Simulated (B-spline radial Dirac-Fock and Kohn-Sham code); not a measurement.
## Ra⁶⁺: non-radiative channels of the 4s vacancy

System: Ra⁶⁺, [Xe] 4f14 5d10 6s2 6p2.

These are calculated numbers from a radial B-spline solver; the model is a relativistic independent-particle model: LDA orbitals of the hole state, radiative multipoles to third order, Auger rates from the Coulomb interaction with a continuum orbital, Dirac-Fock energies. Kinetic energies are configuration averages from the vacuum level; the two-hole energies are estimated from single-hole states.

```csv
transition,kinetic energy (eV),width (meV),share (%)
N1-N3O2,28.44,1020,10.9
N1-N2P1,34.51,187,2.0
N1-N2P3,60.09,88.7,0.9
N1-N3O3,69.73,992,10.6
N1-N3O4,159.8,874,9.3
N1-N3O5,166.0,1100,11.7
N1-N4N7,177.5,88.7,0.9
N1-N5N6,203.3,103,1.1
N1-N4O1,212.6,319,3.4
N1-N5N7,213.6,124,1.3
N1-N3P1,213.9,174,1.9
N1-N5O1,245.9,447,4.8
N1-N4O2,272.2,109,1.2
N1-N5O2,305.2,177,1.9
N1-N4O3,312.8,122,1.3
N1-N5O3,346.3,142,1.5
N1-N6N6,524.5,165,1.8
N1-N6N7,531.6,315,3.4
N1-N7N7,540.5,271,2.9
N1-N6O1,567.0,373,4.0
N1-N7O1,575.0,484,5.2
N1-N6O3,667.2,217,2.3
N1-N7O3,675.3,229,2.5
N1-O1O5,796.5,75.6,0.8
```

Coster-Kronig rates are the weakest part of this model and often come out 1.5 to 2.5 times too large. The listed channels hold 88 % of the non-radiative rate. Summed by principal shells, of 9.36 eV in all: NNO 74.3 %, NNN 12.1 %, NNP 9.9 %, NOO 3.2 %, NOP 0.5 %.
